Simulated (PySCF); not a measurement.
Values are calculated unless marked as measured or tabulated.
## Ge2H6N

The system: Ge2H6N, a small molecule; neutral, doublet. The structure, one conformer, was relaxed in the gas phase by PBE0-D3(BJ)/def2-SVP. No frequency run checks that it is a minimum.

SMILES: [GeH3][N][GeH3]

Coordinates in Å:
```
Ge1    -0.415   -1.187   -1.009
N2     -0.081    0.617   -0.742
Ge3     0.375    1.280    0.928
H4      0.857   -1.983   -0.643
H5     -0.769   -1.413   -2.487
H6     -1.580   -1.638   -0.101
H7     -0.251    0.482    2.095
H8      1.912    1.190    1.006
H9     -0.073    2.749    0.993
```

EPR values by unrestricted B3LYP, IGLO-III on N, def2-TZVP-core on Ge, pcH-1 on H (-core: s and p functions uncontracted, three tight s functions added).

(1) Predict g and the largest hyperfine couplings. Where does the spin sit?

(2) How do the isotropic couplings move with BHandHLYP?

Results:

(1) g = 2.0018, 2.0031, 2.0105. The spin sits on N2 (95 %, bonded to 2 Ge) by Mulliken populations.
```
atom  isotope  isotropic (MHz)  dipolar, principal values (MHz)
  H8       1H             99.5                  -3.1, -2.7, 5.8
  N2      14N             26.4               -39.3, -39.0, 78.3
  H4       1H             78.8                  -2.9, -2.7, 5.6
  H6       1H             62.6                  -3.0, -2.7, 5.6
  H9       1H             19.5                  -3.1, -2.8, 5.9
  H7       1H             14.7                  -2.8, -2.6, 5.4
```

(2) H8 99.5 to 84.1 MHz, N2 26.4 to 35.8 MHz, H4 78.8 to 66.2 MHz, H6 62.6 to 52.6 MHz.

Hyperfine couplings lack scalar relativity, which matters from Cu on.

The 2 runs behind this took 10 min in all, one thread each of Arm Neoverse N1 on a shared host, launched as `OMP_NUM_THREADS=1 python cluster_run.py task.json out`.
